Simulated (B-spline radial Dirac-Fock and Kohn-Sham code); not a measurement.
# The free mendelevium atom: differential elastic cross section for electrons at 200 eV

Level of theory: relativistic (Dirac) partial waves in the static field of the Dirac-Fock atom with Furness-McCarthy exchange, without polarisation or absorption potentials; a B-spline atomic structure program. Below a few hundred eV the neglected polarisation potential matters, most of all at small angles.

Input file task.json (cfg lists n, l and occupation; rrms is the nuclear radius in fm):

```json
{"items": [{
  "Z": 101,
  "q": 0,
  "cfg": [[1, 0, 2], [2, 0, 2], [2, 1, 6], [3, 0, 2], [3, 1, 6], [3, 2, 10], [4, 0, 2], [4, 1, 6], [4, 2, 10], [4, 3, 14], [5, 0, 2], [5, 1, 6], [5, 2, 10], [5, 3, 13], [6, 0, 2], [6, 1, 6], [7, 0, 2]],
  "A": 258,
  "rrms": 5.8921,
  "do": "elastic",
  "energies": [[200, 0]],
  "theta": [0, 1, 2, 3, 5, 7, 10, 15, 20, 25, 30, 40, 50, 60, 70, 80, 90, 100, 110, 120, 130, 140, 150, 160, 170, 180]
}]}
```

Launch: `python xray2_run.py task.json out`

```
θ (°)  dσ/dΩ (Å²/sr)  Sherman function
    0           30.8             0.000
    1           30.3             0.000
    2           28.8             0.000
    3           26.5            -0.001
    5           20.4            -0.002
    7           14.0            -0.004
   10           6.66            -0.011
   15           1.53            -0.058
   20          0.640            -0.110
   25          0.630            -0.045
   30          0.615             0.033
   40          0.331             0.235
   50          0.138             0.398
   60          0.112            -0.088
   70          0.135            -0.411
   80          0.231            -0.230
   90          0.308            -0.064
  100          0.204             0.049
  110         0.0393             0.414
  120         0.0650             0.061
  130          0.197            -0.048
  140          0.157            -0.087
  150         0.0314            -0.316
  160          0.224            -0.022
  170          0.745            -0.002
  180           1.04             0.000
```

The total elastic cross section is 4.52 Å², the first transport cross section 2.25 Å² and the second, weighted with (3/2) sin²θ, 2.33 Å². The mean deflection is ⟨1 − cos θ⟩ = 0.497, and 23 % of the collisions scatter beyond 90°.

On this grid of angles the cross section has minima near 60°, 110°, 150°, from interference among the few low partial waves with large phase shifts.

Phase shifts modulo π (rad) for κ = −1 to −5: -0.748, -0.224, 0.228, 0.193, -0.710.

Values without a named source are computed, but for edge energies of neutral atoms, which are taken from tables.
